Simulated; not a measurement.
Reactions of C$_{4}$H$_{7}$F, SMILES `CC(C)=CF`.

Calculated with an electronic-structure code (gas phase, PBE0-D4/def2-TZVP geometries, no zero-point term in ΔE). CBS: MP2 limit from def2 TZ/QZ plus the TZ coupled-cluster correction, frozen cores. This one scheme is used for every species, atoms too. Double bonds are as drawn, so ΔE can hold a change between cis and trans. DFT in def2-TZVPP. Open shells (•) are unrestricted, without spin–orbit coupling. Spin–orbit coupling would lower the free atoms: a little for C, F. def2 core potentials past Kr. Bonds to Br, I are less sure, by a few kJ/mol each and by 10 to 20 or more in all where they break to atoms, as the def2 sets lack core-valence functions. Scalar relativity is left out up to krypton. One conformer a species, not always the lowest.

```csv
reaction,PBE-D4 (kJ/mol),ωB97X-V (kJ/mol),ωB97M-V (kJ/mol),B2PLYP (kJ/mol)
`CC(C)=CF` + NH₃ → `CC(C)=CN` + H–F,-19,-12,-13,-15
`CC(C)=CF` → 4 C• + F• + 7 H•,5011,4886,4896,4844
`CC(C)=CF` + `CO[Si](F)(S)Cl` → `CO[Si](F)(Cl)SC` + `C/C=C\F`,22,23,24,23
`CC(C)=CF` + `BSC(O)O` → `BSC(O)OC` + `C/C=C\F`,51,48,51,49
`CC(C)=CF` → `C/C=C\F` + `[CH2]` (triplet),454,458,449,437
`CC(C)=CF` + HBr → `C/C(Br)=C\F` + CH₄,13,19,19,16
`CC(C)=CF` + CH₃OH → `CO/C(C)=C\F` + CH₄,16,18,19,19
`CC(C)=CF` + H₂ → `C/C=C\F` + CH₄,-54,-57,-57,-63
`CC(C)=CF` + `C=C(O)Cl` → `C=C(Cl)OC` + `C/C=C\F`,53,52,54,51
`CC(C)=CF` + HI → `CI` + `C/C=C\F`,16,18,18,13
```

(1) Give the CCSD(T)/CBS values in the same order. (An estimate is asked.)

Largest T1 diagnostic: 0.014, for `BSC(O)O`.

## Answers

(1) The program gave: -23, 4878, 24, 52, 447, 18, 25, -56, 55, 12 kJ/mol.

Wall times of runs on species here (2 to 14 atoms): B97M-V/def2-TZVPP single point (11 runs), 0.15 to 10 s each on 2 to 4 threads; PBE0-D4/def2-TZVP relaxation (20 runs), 0.15 to 65 s each on 2 to 4 threads, plus one NVIDIA H100 GPU for 3 of the runs. They ran on various AMD EPYC, Arm Neoverse and Intel Xeon processors (where recorded). Some hosts and some GPUs were shared, and the program was a development build.
